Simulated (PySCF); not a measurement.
`[C@@H](N)(C/C=C/Cl)C`. Structure optimised with GFN2-xTB, isolated species.

```
atom  x, y, z in Å
C1    -0.9058   -0.9821    0.8372
C2    -0.7606    0.5050    0.4958
N3    -2.0154    1.1493    0.1406
C4     0.2244    0.7000   -0.6696
C5     1.6113    0.3003   -0.2926
C6     2.2620   -0.6972   -0.8641
Cl7    3.8579   -1.1601   -0.4042
H8    -1.2840   -1.5318   -0.0236
H9     0.0561   -1.4015    1.1191
H10   -1.5995   -1.1160    1.6658
H11   -0.3739    1.0349    1.3747
H12   -2.4261    0.6912   -0.6672
H13   -2.6782    1.0750    0.9048
H14    0.2116    1.7579   -0.9393
H15   -0.1149    0.1207   -1.5301
H16    2.0718    0.8646    0.5056
H17    1.8564   -1.2982   -1.6629
```

Problem. What is the repulsion energy of the bare nuclei, Σ ZA·ZB/RAB?

Solution. 349.49 Eh over 136 pairs, with full nuclear charges and distances in bohr; the largest single term is 31.31 Eh (C6 with Cl7).

Problem. Work out the bond lengths C2–H11, N3–H12, N3–H13, C4–H14, C4–H15, C5–H16, C6–Cl7 in bohr.

Solution. For C2–H11 the difference vector is (0.3867, 0.5299, 0.8789) Å, of length 1.0967 Å. 1 bohr = 0.529177 Å. C2–H11 2.073; N3–H12 1.919; N3–H13 1.917; C4–H14 2.063; C4–H15 2.062; C5–H16 2.042; C6–Cl7 3.258 bohr.

Problem. How far are the heavy atoms from their best plane (unweighted least squares)?

Solution. 0.272 Å rms; C1 0.12, C2 0.34, N3 0.04, C4 0.24, C5 0.30, C6 0.44, Cl7 0.20 Å (magnitudes).

Problem. Give the dihedral angles C4–C2–N3–H12, C1–C2–C4–H14, H10–C1–C2–C4.

Solution. C4–C2–N3–H12 64° (synclinal); C1–C2–C4–H14 174° (antiperiplanar); H10–C1–C2–C4 180° (antiperiplanar). Dihedral signs follow IUPAC: positive where, seen along the central bond, the front bond turns clockwise onto the rear one.

Problem. Where is the centre of mass (commonest isotopes), and what is the radius of gyration?

Solution. Mass 119.050 u; centre at (1.105, -0.221, -0.146) Å; Rg = √(Σ m r²/M) = 2.446 Å. As Ia + Ib + Ic = 2 Σ m r², the three principal moments sum to 1424.2 u·Å².

Problem. What are the angles H8–C1–H9, C2–C1–H8, C5–C4–H14, C2–C4–H14, C2–C4–C5?

Solution. From the scalar product of the two bond vectors; for H8–C1–H9 it is -0.3759 Å² over 1.0891 × 1.0866 Å², cos θ = -0.3177. H8–C1–H9 108.5°; C2–C1–H8 110.3°; C5–C4–H14 109.4°; C2–C4–H14 107.6°; C2–C4–C5 111.7°.

No GFN2-xTB frequencies stand behind this structure, so it isn't proved a minimum. The numbers are those of one conformer.

All values are computed, not measured.

Cost: the PBE0/pcSseg-1 NMR shielding run behind this (17 atoms in its input) needed 24 s of wall time on one thread of Arm Neoverse V1, with a peak memory of 0.76 GiB. The host was shared with other jobs.
